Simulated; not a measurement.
The numbers below are computed, except where a source is named.
Coulomb parameter of the 6d shell of the seaborgium ion Sg2+ in the model configuration [Rn] 5f14 6d2 7s1 7p1, as a second difference U = [E(n + 0.25) + E(n - 0.25) - 2 E(n)] / (0.25)^2 with all orbitals relaxed. "Bare": the charge of the atom changes with n. "Screened": the 7p shell takes up the change at fixed total charge, which measures U(6d,6d) + U(7p,7p) - 2 U(6d,7p). Level of theory: scalar-relativistic Kohn-Sham, PBE, spin-unpolarised, spherical densities, finite nucleus; Fermi nuclear charge, rms radius 5.97 fm (estimated from 0.836 A^(1/3) + 0.57 fm) (a radial shooting solver on a logarithmic mesh with Libxc functionals).

| case | configuration | E - E(n) (eV) |
|---|---|---|
| start | [Rn] 5f14 6d2 7s1 7p1 | 0.000 |
| bare +0.25 | [Rn] 5f14 6d2.25 7s1 7p1 | -5.403 |
| bare -0.25 | [Rn] 5f14 6d1.75 7s1 7p1 | 6.030 |
| screened +0.25 | [Rn] 5f14 6d2.25 7s1 7p0.75 | -2.023 |
| screened -0.25 | [Rn] 5f14 6d1.75 7s1 7p1.25 | 2.107 |

U(bare) = 10.030 eV, U(screened by 7p) = 1.335 eV, against the Slater integral F0(6d,6d) = 12.335 eV with frozen orbitals.

Timing: 5 timed runs behind this took 0.19 s of wall time each, on one thread (processor not recorded).
